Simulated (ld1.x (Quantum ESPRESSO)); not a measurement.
## silver (Ag) TM semilocal: all-electron and pseudo phase curves

```json
{
 "Element": "Ag (Z = 47)",
 "Generator": "ld1.x (Quantum ESPRESSO) 7.5",
 "Type": "norm-conserving Troullier–Martins (semilocal form)",
 "Functional": "Wu–Cohen",
 "Relativity": "scalar-relativistic",
 "Frozen core": "[Ar] 3d10",
 "Valence charge": "19",
 "Reference configuration": "4s2 4p6 4d10 5s1 5p0",
 "Partial waves": "4s (bound): rc 1.45 bohr; 4p (bound): rc 1.10 bohr; 4d (bound): rc 1.05 bohr",
 "Local potential": "the d channel",
 "Core correction": "none"
}
```

Occupied shells without a wave of their own: 5s. They enter only through the test configuration that unscreens the potential.

The phase is arctan(r·u′/u) with u = r·R(r), unwrapped; energies in Ry, scanned from -9 to 5 Ry. A pole is an energy at which the radial function vanishes at the test radius. The pseudo phase is shifted by a multiple of π to meet the all-electron one at the reference energy, and phase errors are pseudo minus all-electron; the curves can meet again beyond the range given. Levels narrower than the energy grid can be missing from the lists of poles.

```tsv
channel	radius (bohr)	reference energy (Ry)	poles, all-electron	poles, pseudo	unbroken range about the reference energy with phases within 0.05 rad	phase error 1 Ry above the reference energy (rad)
s	1.60	-6.98	-6.28	-6.30	below -2.1	-0.005
p	1.60	-4.30	-3.20	-3.20	below 3.8	-0.001
d	1.60	-0.55	1.69	1.68	the whole range	-0.001
```

The potential misses its own reference levels by up to 1.4 eV, so it is not fit for use.

Phases in the p channel:

```csv
E (Ry),all-electron,pseudo
-9.00,1.301,1.300
-8.76,1.293,1.292
-8.52,1.284,1.284
-8.28,1.274,1.273
-8.04,1.263,1.262
-7.80,1.250,1.249
-7.56,1.235,1.234
-7.32,1.217,1.216
-7.08,1.196,1.195
-6.84,1.171,1.169
-6.60,1.138,1.137
-6.36,1.096,1.095
-6.12,1.040,1.038
-5.88,0.959,0.956
-5.64,0.835,0.832
-5.40,0.629,0.624
-5.16,0.267,0.261
-4.92,-0.280,-0.286
-4.68,-0.790,-0.793
-4.44,-1.104,-1.106
-4.20,-1.284,-1.285
-3.96,-1.395,-1.396
-3.72,-1.470,-1.471
-3.48,-1.524,-1.524
-3.24,-1.565,-1.565
-3.00,-1.597,-1.598
-2.76,-1.623,-1.624
-2.52,-1.646,-1.647
-2.28,-1.666,-1.667
-2.04,-1.683,-1.684
-1.80,-1.699,-1.701
-1.56,-1.714,-1.716
-1.32,-1.728,-1.730
-1.08,-1.741,-1.744
-0.84,-1.754,-1.757
-0.60,-1.767,-1.770
-0.36,-1.780,-1.783
-0.12,-1.793,-1.796
0.12,-1.806,-1.810
0.36,-1.820,-1.824
0.60,-1.834,-1.839
0.84,-1.849,-1.854
1.08,-1.864,-1.871
1.32,-1.881,-1.888
1.56,-1.899,-1.907
1.80,-1.918,-1.928
2.04,-1.939,-1.951
2.28,-1.962,-1.976
2.52,-1.988,-2.005
2.76,-2.017,-2.037
3.00,-2.049,-2.074
3.24,-2.086,-2.116
3.48,-2.129,-2.165
3.72,-2.178,-2.223
3.96,-2.236,-2.293
4.20,-2.305,-2.376
4.44,-2.387,-2.477
4.68,-2.486,-2.599
4.92,-2.604,-2.745
```

Run time: the run behind this took 1.2 s on one thread (processor not recorded).
